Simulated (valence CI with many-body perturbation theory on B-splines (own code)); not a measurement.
Results of a calculation; reference values are marked as such.
**Bk XXXIV: what the settings do**

Method: relativistic CI+MBPT: four valence electrons over a frozen Dirac-Fock core [Kr] 4d10 4f14, radial functions for each j: 6 s, 6 p, 5 d, 3 f, 1 g, with the one-electron correlation potential Σ1 (screened to all orders), the two-electron term Σ2, the three-electron term Σ3, Breit, model QED; selected single and double excitations, second order for the rest, scaled by the run's own slope (own B-spline code, finite nucleus).

No measured spectrum was set against this ion. As an estimate, large intervals hold to a few tenths of a per cent, small ones and those within an open d or f shell to about a per cent. The list stops below the first excitations out of the core.

The reference run has the lowest level (5s^2 5p1/2^2) J=0 and an ionisation energy of 1199.52 eV. Its largest variational space holds 6743 state functions.

Levels are named by their leading jj configuration (3d3/2^4 stands for four electrons in 3d with j = 3/2), which in mixed levels can hold well under half, so a name can repeat and another be missing.

Changed runs:
A. highest l in the core sums 6 → 5
B. Davidson tolerance 2e-05 → 0.0003
C. shift of the energy in Σ1 (hartree) 0 → 15.211
D. highest l in the core sums 6 → 2 (bad on purpose)

Excitation energies of the reference run in cm⁻¹, and shifts in cm⁻¹:

| Level | Reference | A | B | C | D |
| --- | --- | --- | --- | --- | --- |
| (5s^2 5p1/2 5p3/2) J=1 | 784098 | +229 | 0 | +1076 | -5699 |
| (5s^2 5p1/2 5p3/2) J=2 | 807190 | +223 | 0 | +1076 | -5145 |
| (5s 5p1/2^2 5p3/2) J=2 | 1405310 | +338 | 0 | +2744 | -7503 |
| (5s 5p1/2^2 5p3/2) J=1 | 1481600 | +328 | 0 | +2716 | -602 |
| (5s^2 5p3/2^2) J=2 | 1609680 | +447 | 0 | +2160 | -10681 |
| (5s^2 5p3/2^2) J=0 | 1659940 | +426 | 0 | +2159 | -9336 |
| Ionisation energy (eV) | 1199.52 | +0.14 | 0 | +0.13 | -2.51 |

No effect on these energies: B.

Cost: 5 timed runs behind this took 41 s to 1.9 min of wall time each (median 98 s), on one thread of Arm Neoverse N1. The hosts were shared with other jobs, which can slow a run.
